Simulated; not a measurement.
Input (PBE0/def2-TZVP):

Input:
```yaml
crystal:
  periodic: [false, false, false]
  atoms:
    - {symbol: Te, position_ang: [-0.00000000, -0.00000000, -0.03140517]}
    - {symbol: H, position_ang: [0.00000000, 0.00000000, 1.63306904]}
basis:
  gaussian:
    orbitals: def2-TZVP
hamiltonian:
  xc: {name: PBE0}
magnetization: {spin_polarized: true, initial_magnetization: 1}
relax: {f_tol: 0.003, max_steps: 100}
```

End of the output:

```
reference -7309.05298128 eV, -268.6027428081 hartree; 13, 12 occupied and 43, 44 virtual orbitals, 482 factors
relax step   1: F+E_penalty+E_count = -7309.05296071 eV  Δ(F+E_penalty+E_count) = +0.000e0 eV  max|allowed force component| = 9.535e-2 eV/Å  Δτ_max = 0.0000 Å  (29 SCF iters, accepted)
these checks for a lower state are left out or cut short: starts, cluster_reference, orbital_swaps, neighbouring_geometries, increment
integrals: 0.01 GiB planned
482 factors; their error is unknown
mean field: 0.14 GiB planned
mean field evaluation 16: about -7308.8901 eV, gradient 5.6e-1 eV
mean field -7309.05315502 eV, -268.6027491930 hartree, gradient 2.3e-5 eV, S^2 0.754019; 0 other end points of the search recorded, 0 dependent functions left out
the calculation of the forces begins
reference -7309.05317558 eV, -268.6027499486 hartree; 13, 12 occupied and 43, 44 virtual orbitals, 482 factors
relax step   2: F+E_penalty+E_count = -7309.05315502 eV  Δ(F+E_penalty+E_count) = -1.943e-4 eV  max|allowed force component| = 5.127e-2 eV/Å  Δτ_max = 0.0043 Å  (33 SCF iters, accepted)
these checks for a lower state are left out or cut short: starts, cluster_reference, orbital_swaps, neighbouring_geometries, increment
integrals: 0.01 GiB planned
482 factors; their error is unknown
mean field: 0.14 GiB planned
mean field -7309.05323108 eV, -268.6027519878 hartree, gradient 2.4e-5 eV, S^2 0.754024; 0 other end points of the search recorded, 0 dependent functions left out
the calculation of the forces begins
reference -7309.05325164 eV, -268.6027527436 hartree; 13, 12 occupied and 43, 44 virtual orbitals, 482 factors
relax step   3: F+E_penalty+E_count = -7309.05323108 eV  Δ(F+E_penalty+E_count) = -7.605e-5 eV  max|allowed force component| = 3.749e-4 eV/Å  Δτ_max = 0.0015 Å  (33 SCF iters, accepted)
integrals: 0.01 GiB planned
482 factors; their error is unknown
mean field: 0.14 GiB planned
mean field evaluation 32: about -7308.8904 eV, gradient 3.8e-1 eV
mean field -7309.05323108 eV, -268.6027519878 hartree, gradient 2.4e-5 eV, S^2 0.754024; 1 other end points of the search recorded, 0 dependent functions left out
the calculation of the forces begins
reference -7309.05325164 eV, -268.6027527436 hartree; 13, 12 occupied and 43, 44 virtual orbitals, 482 factors
Total energy: -7309.05325164 eV, -268.6027527436 hartree
Atom 0 at     0.000000    -0.000000    -0.028570 Å, force    -0.000000     0.000000    -0.000375 eV/Å
Atom 1 at    -0.000000     0.000000     1.630234 Å, force     0.000000    -0.000000     0.000375 eV/Å
Dipole moment:    -0.000000    -0.000000     0.034162 e Å
```
